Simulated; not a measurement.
C2H9BSi2 can be A, `[SiH3][SiH]1CBC1`, or B, `CB1[SiH2]C[SiH2]1`.

Computed with an electronic-structure code on PBE0-D4/def2-TZVP structures; ΔE is electronic, products minus reactants. CBS: MP2 limit from def2 TZ/QZ plus the TZ coupled-cluster correction, frozen cores. DFT in def2-TZVPP. B3LYP here is the variant with VWN-RPA as its local correlation; programs differ in this.

Task: Which is lower in electronic energy at CCSD(T)/CBS, and by how much? (An estimate is asked.)

Result: the program gave: A, by 11.9 kcal/mol.

Task: Give E(B) − E(A) in kcal/mol with MP2/def2-TZVPP, CCSD(T)/def2-TZVPP, CCSD/def2-TZVPP, B2PLYP, PBE0-D4, B3LYP-D4, B3LYP. (Estimate.)

Result: The calculation gave: MP2/def2-TZVPP 13.8, CCSD(T)/def2-TZVPP 11.9, CCSD/def2-TZVPP 11.3, B2PLYP 12.0, PBE0-D4 11.5, B3LYP-D4 11.3, B3LYP 11.2. None reverses the order clearly.

Largest T1 diagnostic: 0.013.

In def2-TZVPP, CCSD(T) changes the Hartree–Fock value by +2.1 kcal/mol (the triples alone add +0.6 kcal/mol) and MP2 changes it by +4.0 kcal/mol.

Wall-clock times of runs on species here (14 atoms): PBE0-D4/def2-TZVPP single point (2 runs), 4.8 to 6.5 s each; CCSD(T)/def2-TZVPP single point (2 runs), 16 to 17 min each. They ran on 4 threads of Arm Neoverse V1. The hosts were shared, and the program was a development build.
